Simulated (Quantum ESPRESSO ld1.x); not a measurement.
The numbers below are computed, except where a source is named.
Fr3+, 84 electrons, occupied as [Hg] 6p4. Code: ld1.x of Quantum ESPRESSO 7.5. Model: scalar-relativistic Kohn-Sham, exchange-only LDA, spin-polarised, spherical densities, point nucleus; open shells are filled with parallel spins first.

Normalised radial functions P(r) = r R(r), r in bohr:

r	5d up	6s up
0.001632	0.0001	0.0698
0.002194	0.0001	0.0824
0.00295	0.0003	0.0950
0.003966	0.0007	0.1057
0.005333	0.0015	0.1116
0.00717	0.0032	0.1085
0.009639	0.0070	0.0909
0.01296	0.0147	0.0533
0.01742	0.0302	-0.0063
0.02343	0.0596	-0.0811
0.03175	0.1132	-0.1497
0.04269	0.1956	-0.1670
0.05739	0.3030	-0.0937
0.07716	0.4002	0.0676
0.1037	0.4071	0.2196
0.1395	0.2266	0.1972
0.1875	-0.1517	-0.0598
0.2521	-0.5297	-0.3188
0.3389	-0.5595	-0.2143
0.4557	-0.0737	0.2385
0.6127	0.6533	0.5000
0.8237	1.1039	0.1453
1.116	1.0162	-0.5546
1.501	0.6137	-0.9162
2.018	0.2466	-0.7493
2.713	0.0615	-0.3614
3.648	0.0083	-0.0984
4.904	0.0005	-0.0133
6.594	0.0000	-0.0007

5d up: eigenvalue -83.870 eV, 2 radial nodes at r = 0.169, 0.470 bohr, <r> = 1.03 bohr, 90 % of the charge inside 1.52 bohr. 6s up: eigenvalue -54.161 eV, 5 radial nodes at r = 0.0170, 0.0690, 0.177, 0.394, 0.879 bohr, <r> = 1.71 bohr, 90 % of the charge inside 2.43 bohr.

Run time: the run behind this took 1.2 s on one thread (processor not recorded).
